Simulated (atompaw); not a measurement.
## PBE PAW (atompaw) dataset for V (Z = 23), scalar-relativistic all-electron reference.

V (Z = 23), PAW, made with atompaw 4.2.0.5 (PBE, scalar-relativistic). Core [Ne] 3s2, reference 3p6 3d3 4s2 4p0. Waves: 4s (bound): rc 2.55 bohr; 4s channel at 2.25 Ry: rc 2.20 bohr; 3p (bound): rc 1.10 bohr; 4p (bound, empty): rc 2.55 bohr; 3d (bound): rc 2.55 bohr; 3d channel at 1.7 Ry: rc 2.55 bohr. Local part: troulliermartins scheme with l = 3 at -0.5 Ry, radius 1.75 bohr. Core correction: smooth core density matched at 1.40 bohr. Augmentation charge: besselshape compensation charge, radius 2.15 bohr; PAW radius 2.55 bohr; waves and projectors: custom rrkj vanderbiltortho.

All-electron outer shells of the reference configuration (PBE, scalar-relativistic, ld1.x):

```json
{"shell": "2p", "level (eV)": "-503.16", "outermost node (bohr)": "–", "outermost maximum (bohr)": "0.21"}
{"shell": "3s", "level (eV)": "-70.24", "outermost node (bohr)": "0.38", "outermost maximum (bohr)": "0.82"}
{"shell": "3p", "level (eV)": "-44.04", "outermost node (bohr)": "0.35", "outermost maximum (bohr)": "0.84"}
{"shell": "3d", "level (eV)": "-5.16", "outermost node (bohr)": "–", "outermost maximum (bohr)": "0.90"}
{"shell": "4s", "level (eV)": "-4.70", "outermost node (bohr)": "1.17", "outermost maximum (bohr)": "2.76"}
{"shell": "4p", "level (eV)": "-1.44", "outermost node (bohr)": "1.30", "outermost maximum (bohr)": "3.63"}
```

(1) Estimate the cutoffs (Ry, on a coarse ladder) from which the occupation-weighted sum of valence levels, in a spherical-Bessel basis at the reference potential, stays within 10 and 1 mRy of its value at 400 Ry.

(2) Does the potential have ghost states?

(3) Is the overlap operator S = 1 + Σ q|β⟩⟨β| positive definite (Bessel basis up to 400 Ry)?

(4) Which valence shell sets the plane-wave cutoff?

## Answers

(1) 70 Ry and 110 Ry.

(2) Ghost state, extra bound levels that the all-electron valence spectrum of the same l lacks: s at -58.7 eV. A true bound ghost makes a file unfit for plane-wave use. The logarithmic derivative shows an extra or strongly shifted pseudo pole above the reference energy (p near 0.92 Ry).

(3) Yes: its lowest eigenvalue is 0.47 (p channel).

(4) 3p: its level needs 70 Ry to come within 1 mRy, against 15 Ry for 3d.

Time and hardware: the atompaw run behind this needed 5.1 s of wall time on one thread (processor not recorded).
